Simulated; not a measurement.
Reactions of C6H12O, SMILES `CC(=O)CC(C)C`.

Program: an electronic-structure code. Geometries: PBE0-D4/def2-TZVP. ΔE: electronic, gas phase. CCSD(T)/CBS is the MP2 limit (def2-TZVPP, def2-QZVPP) plus CCSD(T) − MP2 in def2-TZVPP, frozen cores. This one scheme is used for every species. DFT in def2-TZVPP. Triplets are unrestricted, without spin–orbit coupling. One conformer a species, not always the lowest.

| reaction | ωB97M-V (kcal/mol) | r2SCAN-D4 (kcal/mol) | B2PLYP (kcal/mol) | CCSD/CBS(def2) (kcal/mol) |
| --- | --- | --- | --- | --- |
| `CC(=O)CC(C)C` + H₂O → `CC(C)CC(=O)O` + CH₄ | -13.3 | -14.9 | -13.8 | -10.6 |
| `CC(=O)CC(C)C` → `CCCC(=O)CC` | 2.2 | 2.4 | 2.0 | 2.1 |
| `CC(=O)CC(C)C` + `COCO` → `COCOC(C)=O` + `CC(C)C` | -10.2 | -12.0 | -11.1 | -8.7 |
| `CC(=O)CC(C)C` → `CCCCC(C)=O` | 1.1 | 1.1 | 0.7 | 1.0 |
| `CC(=O)CC(C)C` + H₂ → `CC(C)=O` + `CCC` | -12.7 | -12.9 | -15.4 | -13.7 |
| `CC(=O)CC(C)C` + `O=Cc1ccccc1` → `CC(=O)CC(=O)c1ccccc1` + `CCC` | -3.7 | -4.9 | -3.8 | -2.9 |
| `CC(=O)CC(C)C` + `O[Si]F` → `CC(C)O[Si]F` + `CC(C)=O` | 7.0 | 5.8 | 5.5 | 7.4 |
| `CC(=O)CC(C)C` + `C=NC(=N)O` → `C=N/C(O)=N\C` + `CCCC(C)=O` | 9.5 | 8.8 | 8.2 | 9.5 |
| `CC(=O)CC(C)C` → `CCCC(C)=O` + `[CH2]` (triplet) | 106.9 | 100.9 | 103.5 | 103.6 |
| `CC(=O)CC(C)C` + `FC1=CCN1` → `CC1=C(F)NC1` + `CCCC(C)=O` | -1.0 | -1.3 | -1.8 | -1.1 |

(1) Give the CCSD(T)/CBS values in the same order. (Estimate.)

Largest T1 diagnostic: 0.015, for `C=NC(=N)O`.

## Answers

(1) Computed: -10.8, 2.3, -9.1, 1.2, -12.2, -3.4, 7.6, 9.5, 106.4, -0.9 kcal/mol.

Wall-clock times of runs on species here (2 to 22 atoms): PBE0-D4/def2-TZVPP single point (22 runs), 0.05 to 17 s each on 2 to 4 threads, plus one NVIDIA H100 GPU for 8 of the runs; PBE0-D4/def2-TZVP vibrational analysis (11 runs), 0.15 s to 3 min each on 2 to 4 threads. They ran on various AMD EPYC, Arm Neoverse and Intel Xeon processors (where recorded). Some hosts and some GPUs were shared with other jobs. The program was a development build.
